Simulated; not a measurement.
Isolated molecules relaxed with PBE0-D4/def2-TZVP; ΔE leaves out vibrations. CCSD(T)/CBS adds triple-zeta CCSD(T) − MP2 to the extrapolated MP2 energy (def2 sets, frozen cores). One conformer a species, not always the lowest.

Reaction (cleavage of the Si–Si bond): `F[SiH]([SiH3])[CH2][AlH2]` + `O[SiH2][SiH3]` → `[SiH3]O[SiH2][SiH3]` + `F[SiH2][CH2][AlH2]`

```csv
species,CCSD(T)/def2-TZVPP energy (Eh)
`F[SiH]([SiH3])[CH2][AlH2]`,-962.74580
`O[SiH2][SiH3]`,-656.87490
`[SiH3]O[SiH2][SiH3]`,-947.16924
`F[SiH2][CH2][AlH2]`,-672.49250
```

Question: Work out ΔE.

Answer: ΔE = (-947.16924) + (-672.49250) − (-962.74580) − (-656.87490) = -0.04104 Eh = -107.8 kJ/mol. CCSD(T)/CBS gives -106.9 kJ/mol.

Largest T1 diagnostic among the species: 0.012.

The D4 term adds +4.7 kJ/mol with B3LYP and +2.4 kJ/mol with PBE0; it sums over pairs of atoms, weighted by their polarisabilities, and B3LYP, whose exchange is more repulsive, gets the larger term. From PBE to PBE0 (25 % exact exchange), in def2-TZVPP and without D4, ΔE moves by −12.0 kJ/mol. In def2-TZVPP, CCSD(T) changes the Hartree–Fock value by +46.5 kJ/mol (the triples alone add +7.0 kJ/mol) and MP2 changes it by +38.5 kJ/mol.

B3LYP here is the variant with VWN-RPA as its local correlation; programs differ in this.

Wall-clock times of runs on species here (9 to 13 atoms): PBE0-D4/def2-TZVPP single point (4 runs), 2.6 to 6 s each; PBE0-D4/def2-TZVP vibrational analysis (3 runs), 80 s to 2.9 min each. They ran on 2 to 4 threads of AMD EPYC 7R13 or Arm Neoverse V1 (where recorded). Some hosts were shared with other jobs. The program was a development build.
